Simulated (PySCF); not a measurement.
Molecule: SMILES C[C@H](F)[GeH2][SiH3], C2H9FGeSi.

Geometry:
| atom | x (Å) | y (Å) | z (Å) |
| --- | --- | --- | --- |
| C1 | 1.663 | -0.826 | -0.302 |
| C2 | 1.354 | 0.651 | -0.272 |
| F3 | 1.394 | 1.104 | 1.041 |
| Ge4 | -0.449 | 1.127 | -0.957 |
| Si5 | -2.020 | 0.360 | 0.656 |
| H6 | 1.707 | -1.190 | -1.339 |
| H7 | 0.899 | -1.409 | 0.235 |
| H8 | 2.637 | -1.021 | 0.175 |
| H9 | 2.121 | 1.212 | -0.835 |
| H10 | -0.533 | 2.657 | -1.116 |
| H11 | -0.672 | 0.476 | -2.339 |
| H12 | -1.828 | 1.097 | 1.940 |
| H13 | -3.421 | 0.569 | 0.179 |
| H14 | -1.816 | -1.102 | 0.903 |

Geometry PBE0-D3(BJ)/def2-SVP throughout; GIAO in PySCF 2.14.0 with density-fitted response routines, gas phase, one conformer, non-relativistic; equivalent atoms averaged; functional PBE0.

For orientation, 6-31G* gives these absolute shieldings σ: C2 112.8, C1 172.1, F3 403.9, Ge4 1710.1, Si5 490.2, H10 27.65, H11 27.88, H12/H13/H14 28.20, H6/H7/H8 30.47 ppm.

A run gave: C2 99.1, C1 164.9, F3 396.7, Ge4 1595.5, Si5 442.4, H10 27.18, H11 27.45, H12/H13/H14 27.58, H6/H7/H8 29.99 ppm (absolute shieldings σ).

Q: Which basis set was used in that run?
A. aug-cc-pVDZ
B. cc-pVTZ
C. def2-SVP
D. def2-TZVP

A: D. Ge4 tells them apart best: def2-TZVP gives 1595.5, aug-cc-pVDZ gives 1717.8, cc-pVTZ gives 1634.1, def2-SVP gives 1674.6 ppm.

Wall time of the runs with 14 atoms in the input: PBE0/6-31G* NMR shielding, 12 s; PBE0/def2-SVP NMR shielding, 15 s; PBE0/aug-cc-pVDZ NMR shielding, 33 s; PBE0/def2-TZVP NMR shielding, 35 s; PBE0/cc-pVTZ NMR shielding, 52 s. They ran on one thread of Arm Neoverse V2. Each time covers all that its run computed. The hosts were shared with other jobs.
